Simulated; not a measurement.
The numbers below are computed, except where a source is named.
Ne4+, configuration [He] 2s2 2p2. Level of theory: scalar-relativistic Kohn-Sham, BLYP, spin-polarised, spherical densities, point nucleus; open shells are filled with parallel spins first (a radial shooting solver on a logarithmic mesh with Libxc functionals).

Unscreened Slater integrals over Kohn-Sham orbitals (hartree). They are taken over the spin-up orbitals. Empty in this configuration: 3s.

F0(2p,2p): 1.3060
F2(2p,2p): 0.61232
F0(2p,2s): 1.2375
G1(2p,2s): 0.73802
F0(2p,1s): 1.8090
G1(2p,1s): 0.25887
F0(2p,3s): 0.56958
G1(2p,3s): 0.054871
F0(2s,2s): 1.1921
F0(2s,1s): 1.6765
G0(2s,1s): 0.14401
F0(2s,3s): 0.56285
G0(2s,3s): 0.043300
F0(1s,1s): 5.9690
F0(1s,3s): 0.64231
G0(1s,3s): 0.025231
F0(3s,3s): 0.43565

Derived for the open shells (J is the average intra-shell exchange parameter used in DFT+U). 2p: J = F2/5 = 0.1225 hartree; in LS coupling 1D lies 6 F2/25 = 0.1470 hartree above 3P.

Timing: the calculation behind this took 0.07 s of wall time on one thread (processor not recorded).
